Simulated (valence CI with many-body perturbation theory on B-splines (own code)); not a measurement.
## Pa⁵⁰⁺: calculated level list

Computed by valence CI with perturbative core correlation (CI+MBPT): five valence electrons over a frozen Dirac-Fock core [Kr], a basis of 7 s, 7 p, 8 d, 6 f, 4 g, 1 h functions for each j, with the one-electron correlation potential Σ1 (screened to all orders), the two-electron term Σ2, the three-electron term Σ3, Breit, model QED; selected single and double excitations, second order for the rest, scaled by the run's own slope (own B-spline code, finite nucleus).

The last digits are not significant, and no measured levels were compared; by estimate large intervals hold to a few tenths of a per cent, small ones and those within an open d or f shell to about a per cent. Among the levels kept, up to 390 cm⁻¹ of a level comes from second order outside the variational space, and about a tenth of that is noise between levels of different J, which matters for small intervals. Only levels of the ground parity were solved; by the run's estimate the other parity begins above the list, which can be wrong where configurations are misplaced.

Levels 1 to 33 of 33, with energies above the lowest level, (4d3/2^4 4d5/2) J=5/2. "Leading %" is the weight of the configuration and term that name the level; weights of strongly mixed levels are sums over their largest components and can fall short, so below about 35 % the name and the second component can differ from the true leading terms, or belong to a minority configuration. In the jj column 3d3/2^4 stands for four electrons in 3d with j = 3/2. Lifetimes count E1, E2, E3, M1 and M2 decay at the calculated energies, and are blank where another channel may lead or the interval is too uncertain; long ones can be off by a factor of two.

```
No.  Configuration  Term     J  E (cm⁻¹)  Leading %               Leading jj  Lifetime
  1            4d5    2D   5/2         0         27     4d3/2^4 4d5/2 (98 %)          
  2            4d5    6S   5/2    378930         32   4d3/2^3 4d5/2^2 (97 %)    599 ns
  3            4d5    4G   7/2    427210         30   4d3/2^3 4d5/2^2 (99 %)   1.31 μs
  4            4d5    4D   3/2    434310         38   4d3/2^3 4d5/2^2 (99 %)    620 ns
  5            4d5    2H  11/2    437390         46   4d3/2^3 4d5/2^2 (99 %)          
  6            4d5    2G   9/2    457790         35   4d3/2^3 4d5/2^2 (99 %)   1.04 ms
  7            4d5    2D   5/2    473250         38   4d3/2^3 4d5/2^2 (98 %)   37.2 μs
  8            4d5    2F   7/2    490140         40   4d3/2^3 4d5/2^2 (99 %)   29.1 μs
  9            4d5    4P   1/2    490320         35   4d3/2^3 4d5/2^2 (96 %)    188 μs
 10            4d5    2D   3/2    566110         65   4d3/2^3 4d5/2^2 (96 %)   8.43 μs
 11            4d5    6S   5/2    800640         38   4d3/2^2 4d5/2^3 (97 %)    309 ns
 12            4d5    4D   7/2    839100         52   4d3/2^2 4d5/2^3 (99 %)    536 ns
 13            4d5    4G  11/2    845110         51   4d3/2^2 4d5/2^3 (99 %)    798 ns
 14            4d5    4G   9/2    851290         64   4d3/2^2 4d5/2^3 (99 %)    800 ns
 15            4d5    4D   1/2    867740         79   4d3/2^2 4d5/2^3 (99 %)    428 ns
 16            4d5    2I  13/2    870170        100  4d3/2^2 4d5/2^3 (100 %)   4.04 μs
 17            4d5    4P   3/2    876480         54   4d3/2^2 4d5/2^3 (99 %)    327 ns
 18            4d5    2F   5/2    879770         42   4d3/2^2 4d5/2^3 (99 %)    576 ns
 19            4d5    2H   9/2    905540         52  4d3/2^2 4d5/2^3 (100 %)    513 ns
 20            4d5    2G   7/2    914010         61   4d3/2^2 4d5/2^3 (99 %)   1.62 μs
 21            4d5    4F   5/2    919970         65   4d3/2^2 4d5/2^3 (99 %)    473 ns
 22            4d5    2D   3/2    920490         82   4d3/2^2 4d5/2^3 (96 %)   1.23 μs
 23            4d5    4P   1/2    946680         49   4d3/2^2 4d5/2^3 (94 %)    669 ns
 24            4d5    2G   7/2    950480         48   4d3/2^2 4d5/2^3 (98 %)    964 ns
 25            4d5    2G   9/2    985840         81   4d3/2^2 4d5/2^3 (99 %)   1.77 μs
 26            4d5    2P   3/2   1042900         74   4d3/2^2 4d5/2^3 (98 %)   1.70 μs
 27            4d5    2D   5/2   1063100         82   4d3/2^2 4d5/2^3 (97 %)   1.06 μs
 28            4d5    4P   5/2   1269700         33     4d3/2 4d5/2^4 (98 %)    211 ns
 29            4d5    2F   7/2   1310000         28     4d3/2 4d5/2^4 (99 %)    305 ns
 30            4d5    4D   3/2   1320300         32     4d3/2 4d5/2^4 (99 %)    247 ns
 31            4d5    2H  11/2   1320800         53     4d3/2 4d5/2^4 (99 %)    396 ns
 32            4d5    2G   9/2   1345600         49     4d3/2 4d5/2^4 (99 %)    429 ns
 33            4d5    2D   5/2   1363600         56     4d3/2 4d5/2^4 (97 %)    394 ns
```

The ionisation energy to 4d4 3P_0 of the next ion comes out as 2838.5 eV (NIST: 2837 ± 4 eV (theoretical)). All 33 levels together are meant to be complete up to 1373600 cm⁻¹.

Time and hardware: the run behind this needed 3.5 min of wall time on one thread of Intel Xeon Platinum 8259CL (Skylake/Cascade Lake). The host was shared with other jobs.
